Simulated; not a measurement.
All-electron atom: Ba XV in [Kr] 4d6.

Method: scalar-relativistic Kohn-Sham, PBE, spin-polarised, spherical densities, finite nucleus; open shells are filled with parallel spins first (spin-orbit coupling, left out, can overturn this in heavy ions); Fermi nuclear charge, rms radius 4.8378 fm; computed with a radial shooting solver on a logarithmic mesh with Libxc functionals.

Energy parts (Ry):
| part | energy |
|---|---|
| total | -16135.6653 |
| kinetic | 17040.3487 |
| electron-nucleus | -38164.0799 |
| Hartree | 5363.3739 |
| exchange-correlation | -375.3080 |

Orbitals (lengths in bohr, moments of r in powers of bohr; r(max) is where P^2 peaks):
orbital  occ.  eigenvalue (Ry)      <r^4>   r(max)
1s up       1        -2759.785  2.074e-06  0.01643
1s down     1        -2759.784  2.074e-06  0.01643
2s up       1        -454.2529  0.0003462  0.09287
2s down     1        -454.1026  0.0003461  0.09286
2p up       3        -409.5829  0.0002520  0.07462
2p down     3        -409.4663  0.0002519  0.07461
3s up       1        -112.1174    0.01422   0.2659
3s down     1        -112.0459    0.01417   0.2660
3p up       3        -97.79954    0.01482   0.2601
3p down     3        -97.71794    0.01476   0.2601
3d up       5        -77.09522    0.01240   0.2144
3d down     5        -76.96749    0.01234   0.2146
4s up       1        -37.36763     0.3239   0.6153
4s down     1        -36.91859     0.3252   0.6147
4p up       3        -32.55212     0.3998   0.6391
4p down     3        -32.10575     0.4031   0.6386
4d up       5        -25.49022     0.5508   0.6646
4d down     1        -25.05511     0.5609   0.6643
5s up       0        -17.48635      4.294    1.247
5s down     0        -17.28809      4.386    1.253
5p up       0        -15.69158      5.498    1.325
5p down     0        -15.51081      5.624    1.332

The highest occupied level is 4d down at -340.89 eV. The electron density at the nucleus is 3.343e+05 e/bohr^3 (large components only). The density falls to 0.001 e/bohr^3 at r = 1.82 bohr. Summed over all electrons, <r^2> = 9.434 bohr^2, which gives a Langevin (diamagnetic) susceptibility term of -7.47 x 10^-6 cm^3/mol.

Cost: the run behind this took 0.23 s of wall time on one thread (processor not recorded).
